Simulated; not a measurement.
mer-CrBr3(THF)3 (C12H24Br3CrO3). Total charge 0; quartet. Geometry PBE-D4/def2-SVP, basis def2-TZVP.

```json
{"run": "A", "HOMO (eV)": "-5.34", "LUMO (eV)": "-2.93"}
{"run": "B", "HOMO (eV)": "-4.79", "LUMO (eV)": "-3.01"}
{"run": "C", "HOMO (eV)": "-6.23", "LUMO (eV)": "-2.17"}
{"run": "D", "HOMO (eV)": "-7.20", "LUMO (eV)": "-1.06"}
```

Single mean-field runs in def2-TZVP are fitted with def2-universal-jkfit.

HOMO and LUMO are taken over both spins.

Problem. The runs used BHLYP, PBE, PBE0, r2SCAN. Estimate which is which.

Solution. A r2SCAN (0 % exact exchange); B PBE (0 % exact exchange); C PBE0 (25 % exact exchange); D BHLYP (50 % exact exchange). Exact exchange lowers occupied and raises empty levels; among semilocal functionals meta-GGAs tend to open the gap a little, and such runs are hard to tell apart. The gap grows from 1.77 eV (PBE) to 6.15 eV (BHLYP).

Time and hardware: 4 timed runs behind this (inputs of 43 atoms) took 15 to 19 s of wall time each, on one NVIDIA H100 GPU, with 2 threads of AMD EPYC 7R13. Of these: PBE-D4/def2-TZVP single point, 15 s. The hosts and some GPUs were shared, and the program was a development build.
